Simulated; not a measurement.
Excited configurations of Ac IV: one electron is placed in a higher orbital outside [Hg] 6p5. The ground configuration is [Rn]. Calculated with a radial shooting solver on a logarithmic mesh with Libxc functionals: Dirac Kohn-Sham, PBEsol, spin-unpolarised, spherical densities, finite nucleus; open shells are shared between the two j in proportion to 2j + 1; Fermi nuclear charge, rms radius 5.6697 fm. Excitation = E - E(ground); binding = E(ion) - E, where the ion is the core of charge +4; n* = 4/sqrt(2 binding) in atomic units, and the quantum defect is n - n*. Eigenvalue and <r> are those of j = l + 1/2.

5f: excitation (eV) 21.028; binding (eV) 26.313; n* 2.876; <r> (bohr) 1.755
6d: excitation (eV) 21.213; binding (eV) 26.129; n* 2.886; <r> (bohr) 2.698
6f: excitation (eV) 34.574; binding (eV) 12.768; n* 4.129; <r> (bohr) 4.991
7s: excitation (eV) 22.222; binding (eV) 25.119; n* 2.944; <r> (bohr) 3.393
7p: excitation (eV) 27.628; binding (eV) 19.714; n* 3.323; <r> (bohr) 4.193
7d: excitation (eV) 33.621; binding (eV) 13.720; n* 3.983; <r> (bohr) 5.496

The Delta-SCF ionisation energy is 47.341 eV (NIST Atomic Spectra Database: 45 eV, semi-empirical). Self-interaction in the functional shifts the binding energies and quantum defects, so they are the method's values and not measured ones. Spin polarisation and multiplet splitting are left out, so open shells lie too high by an amount that depends on their filling. Sharing an open shell by 2j + 1 raises it above the true ground level by a part of the spin-orbit splitting, which enters the differences from NIST.

Beside tabulated values, note that spin-unpolarised runs miss the spin-polarisation part of the exchange energy of open shells.

Time and hardware: 8 timed runs behind this took 0.15 to 0.19 s of wall time each (median 0.17 s), on one thread (processor not recorded).
